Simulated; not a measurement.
`CB(Cl)Br` + ethanol → `CCOB(C)Cl` + HBr  (ligand exchange at a B–Br bond)

Calculated with an electronic-structure code (gas phase, PBE0-D4/def2-TZVP geometries, no zero-point term in ΔE). CCSD(T)/CBS is the MP2 limit (def2-TZVPP, def2-QZVPP) plus CCSD(T) − MP2 in def2-TZVPP, frozen cores. DFT in def2-TZVPP. B3LYP here is the variant with VWN-RPA as its local correlation; programs differ in this. For Br outer-core shells are correlated without core-valence functions, which leaves a few kJ/mol of doubt a bond. Scalar relativity is left out up to krypton. Each species was taken in one conformer, which may not be the lowest.

| level | ΔE (kcal/mol) |
| --- | --- |
| B3LYP | -17.0 |
| MP2/def2-TZVPP | -16.0 |

What does CCSD(T)/CBS give? (Estimate.)

The program gave: -16.4 kcal/mol. The listed levels differ from it by -0.6, 0.4 kcal/mol.

Largest T1 diagnostic among the species: 0.011.

The D4 term adds −0.9 kcal/mol with B3LYP and −0.7 kcal/mol with PBE0; it sums over pairs of atoms, weighted by their polarisabilities, and B3LYP, whose exchange is more repulsive, gets the larger term.

CCSD(T)/CBS has its own doubt, a few kJ/mol and more with outer-core shells, so smaller differences from it don't rank the levels.

Wall-clock times of runs on species here (2 to 14 atoms): PBE0-D4/def2-TZVPP single point (4 runs), 0.5 to 4.9 s each on 2 threads, plus one NVIDIA H100 GPU for one of the runs; PBE0-D4/def2-TZVP vibrational analysis (3 runs), 3.5 s to 3.1 min each on 2 threads. The processor was AMD EPYC 7R13 (where recorded). Some hosts and some GPUs were shared, and the program was a development build.
